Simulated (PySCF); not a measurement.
Positional isomers: propene hydroxy+silyl. Gas-phase values, no solvent. One relaxed conformer stands for each flexible species; it need not be the lowest. Strings in code marks are SMILES.

The S1 excitation (TDA) from two functionals at the same geometries (PBE0-D3(BJ)/def2-TZVP), both in PySCF: PBE-D3(BJ)/def2-TZVP and PBE0-D3(BJ)/def2-TZVP. Excitations are Tamm–Dancoff values on a coarser integration grid. The basis has no diffuse functions, so Rydberg states are missing or too high.

```
species                                                             PBE-D3(BJ)/def2-TZVP (eV)
------------------------------------------------------------------  -------------------------
`C=C(O)C[SiH3]` (C–C–O–H torsion 0°, O–C–C–Si torsion -69°)                              5.27
`C=C([SiH3])CO` (Si–C–C–O torsion -45°, C–C–O–H torsion -59°)                            5.08
`C=C[C@H]([SiH3])O` (C–C–C–Si torsion 120°, Si–C–O–H torsion -66°)                       5.39
`C(=C\[SiH3])(/C)O` (C–C–O–H torsion 180°)                                               5.28
`C/C(O)=C\[SiH3]` (C–C–O–H torsion 180°)                                                 5.30
`C(/O)=C(/[SiH3])C` (C–C–O–H torsion 180°)                                               5.22
`C/C([SiH3])=C\O` (C–C–O–H torsion 180°)                                                 5.22
`C/C=C(\O)[SiH3]` (Si–C–O–H torsion 180°)                                                5.25
`C([SiH3])/C=C\O` (H–O–C–C torsion 4°, C–C–C–Si torsion -89°)                            4.76
`OC/C=C\[SiH3]` (H–O–C–C torsion 73°, O–C–C–C torsion 8°)                                5.26
```

Task: What does PBE0-D3(BJ)/def2-TZVP give for each?

Result: 
- `C=C(O)C[SiH3]` (C–C–O–H torsion 0°, O–C–C–Si torsion -69°): 5.98
- `C=C([SiH3])CO` (Si–C–C–O torsion -45°, C–C–O–H torsion -59°): 6.08
- `C=C[C@H]([SiH3])O` (C–C–C–Si torsion 120°, Si–C–O–H torsion -66°): 6.23
- `C(=C\[SiH3])(/C)O` (C–C–O–H torsion 180°): 5.97
- `C/C(O)=C\[SiH3]` (C–C–O–H torsion 180°): 6.01
- `C(/O)=C(/[SiH3])C` (C–C–O–H torsion 180°): 5.86
- `C/C([SiH3])=C\O` (C–C–O–H torsion 180°): 5.87
- `C/C=C(\O)[SiH3]` (Si–C–O–H torsion 180°): 5.88
- `C([SiH3])/C=C\O` (H–O–C–C torsion 4°, C–C–C–Si torsion -89°): 5.46
- `OC/C=C\[SiH3]` (H–O–C–C torsion 73°, O–C–C–C torsion 8°): 6.31
Over these rows, drawn at random from the members with no instability flagged (it was tested for open shells, ions and some series alone), PBE minus PBE0-D3(BJ): mean -0.76 eV, from -1.05 eV to -0.64 eV.
